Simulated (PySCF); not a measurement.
Atomic charges by several schemes

Compound: C₇H₁₄SSi.
Geometry (PBE0-D3(BJ)/def2-SVP, Å), atoms numbered from 1 in this order:
```
atom  x, y, z in Å
Si1    3.5440    0.7638   -0.7750
S2     2.6993   -1.0630   -0.0511
C3     1.0154   -0.4600    0.3176
C4     0.0559   -1.5691    0.7890
C5    -0.9304   -1.2060   -0.3424
C6    -2.1698   -0.4065    0.0629
C7    -1.6675    1.0249    0.2713
C8    -0.6161    1.1973   -0.8284
C9     0.0884   -0.1550   -0.8832
H10    4.9729    0.4768   -1.0877
H11    2.8469    1.2492   -2.0062
H12    3.4480    1.8400    0.2602
H13    1.0964    0.3802    1.0258
H14   -0.3236   -1.4476    1.8153
H15    0.4813   -2.5785    0.6948
H16   -1.1710   -2.0441   -1.0112
H17   -2.6783   -0.8248    0.9462
H18   -2.8975   -0.4209   -0.7657
H19   -1.1975    1.1250    1.2652
H20   -2.4705    1.7761    0.2263
H21   -1.1122    1.3924   -1.7940
H22    0.0787    2.0330   -0.6450
H23    0.5511   -0.3777   -1.8548
```

Density: PBE0/pcSseg-1 (PySCF); schemes: Mulliken, IAO, Hirshfeld and ESP-fitted. Geometry: PBE0-D3(BJ)/def2-SVP, one conformer, isolated molecule.

Question: Give the atomic charges in each scheme.

Answer: In e; atoms taken as equivalent share a row and are averaged (×n: the atom named and its like, n in all):

```csv
atom,environment,Mulliken,IAO,Hirshfeld,ESP-fitted
Si1,SiH3 silicon,+0.443,+0.510,+0.279,+0.296
S2,sulfur bonded to C and Si,-0.196,-0.176,-0.092,-0.279
C3,sp3 carbon bound to sulfur,-0.387,-0.191,-0.029,-0.090
C4,four-membered-ring carbon,-0.029,-0.261,-0.074,-0.365
C5,sp3 carbon at a ring junction,-0.285,-0.116,-0.025,+0.097
C6,ring CH2 carbon,-0.138,-0.259,-0.070,-0.277
C7,ring CH2 carbon,-0.254,-0.258,-0.069,+0.060
C8,ring CH2 carbon,-0.128,-0.258,-0.071,-0.283
C9,sp3 carbon at a ring junction,-0.206,-0.122,-0.033,+0.138
H10/H11/H12,Si–H hydrogen,-0.071,-0.112,-0.074,-0.059
H13,methine hydrogen,+0.152,+0.133,+0.034,+0.147
H14,methylene hydrogen,+0.121,+0.133,+0.040,+0.142
H15,methylene hydrogen,+0.134,+0.145,+0.038,+0.161
H16,methine hydrogen,+0.117,+0.133,+0.038,+0.029
H17,methylene hydrogen,+0.124,+0.133,+0.038,+0.082
H18,methylene hydrogen,+0.122,+0.131,+0.037,+0.087
H19,methylene hydrogen,+0.119,+0.122,+0.034,+0.023
H20,methylene hydrogen,+0.128,+0.137,+0.040,+0.027
H21,methylene hydrogen,+0.123,+0.133,+0.039,+0.094
H22,methylene hydrogen,+0.130,+0.131,+0.037,+0.072
H23,methine hydrogen,+0.122,+0.137,+0.032,+0.015
```

Mean size of the charges over all atoms: IAO 0.172 e, Mulliken 0.159 e, ESP-fitted 0.128 e, Hirshfeld 0.060 e. Each set sums to the total charge, 0, to within 0.001 e. The Hirshfeld scheme weights the molecular density at each point by an atom's share of the summed free-atom densities.

Some averages cover members that differ in this geometry: H10/H11/H12, ESP-fitted -0.079 to -0.032 e.

Lowest charge. The schemes don't all agree: Mulliken C3 (-0.387); IAO C4 (-0.261); Hirshfeld S2 (-0.092); ESP-fitted C4 (-0.365).

Highest charge. All schemes agree: Mulliken Si1 (+0.443); IAO Si1 (+0.510); Hirshfeld Si1 (+0.279); ESP-fitted Si1 (+0.296).

Question: How closely do the schemes follow one another over all atoms?

Answer: Correlation coefficient and root-mean-square difference: IAO with Hirshfeld 0.93, 0.124 e; Mulliken with IAO 0.90, 0.086 e; Mulliken with Hirshfeld 0.81, 0.131 e; IAO with ESP-fitted 0.77, 0.125 e; Hirshfeld with ESP-fitted 0.73, 0.118 e; Mulliken with ESP-fitted 0.52, 0.172 e.

Question: How many electrons does the Mulliken scheme count on C3?

Answer: Z − q = 6 − (-0.387) = 6.387.

The run behind these numbers computed NMR shieldings as well. Hardware: an Arm Neoverse V2 with one thread, shared host with 96 logical CPUs at a one-minute load of 40. Cost: 47 s, 1.2 GiB resident at most.
